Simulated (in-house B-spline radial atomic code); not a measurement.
# Response and correlation of U¹⁰⁺

Closed shell [Xe] 4f14 5d10 6s2 (6p1/2)2. Computed with an all-electron radial atomic-structure program (B-spline basis): Dirac-Hartree-Fock, relativistic RPA (time-dependent Dirac-Hartree-Fock) for the response and second-order many-body perturbation theory for correlation, no-pair Dirac-Coulomb Hamiltonian, finite nucleus.

The shells are closed in jj coupling only; the real ground state mixes other jj configurations.

```csv
"multipole (bohr³, bohr⁵, bohr⁷)",uncoupled,coupled RPA
dipole,2.5815,2.1713
quadrupole,5.2681,7.2018
octupole,9.4517,?
```

Question: What is the coupled octupole polarisability?

Answer: 11.304 atomic units, +20 % against the uncoupled value.

Question: Which subshells carry the dipole polarisability?

Answer: 6s1/2 41.0 %, 6p1/2 40.4 %, 5d5/2 12.4 %.

Question: What does the dipole shielding factor come to?

Answer: The dipole shielding factor is 0.890, against the exact N/Z = 82/92 = 0.891 of the non-relativistic theorem.

Dipole polarisability at imaginary frequency:

| u (Eh) | α(iu) (bohr³) |
| --- | --- |
| 0 | 2.171 |
| 0.73 | 1.899 |
| 1.82 | 1.259 |
| 3.65 | 0.6919 |
| 5.47 | 0.4369 |
| 7.3 | 0.2997 |
| 10.9 | 0.1694 |
| 14.6 | 0.11 |
| 18.2 | 0.07922 |
| 25.5 | 0.04782 |
| 36.5 | 0.02762 |
| 54.7 | 0.01446 |
| 73 | 0.008901 |
| 109 | 0.004399 |
| 182 | 0.00171 |
| 365 | 0.0004498 |

Question: What dispersion coefficients follow for two such ions (the dispersion part alone)?

Answer: C6 = (3/π)∫α(iu)²du = 8.246 hartree·bohr⁶ and C8 = 92.08 hartree·bohr⁸.

Second-order correlation energy by the highest angular momentum of the excited pair (hartree): s -0.03844, p -0.3191, d -0.8356, f -1.888, g -1.624, h -0.5852, i -0.2699, k -0.136.

Question: What is the second-order correlation energy at the partial-wave limit?

Answer: The listed waves sum to -5.6962 hartree; extrapolating the increments as (l + 1/2)⁻⁴ gives -5.9742 hartree, -1.98 eV per electron.

Timing: the calculation behind this needed 14 s on one thread (processor not recorded).
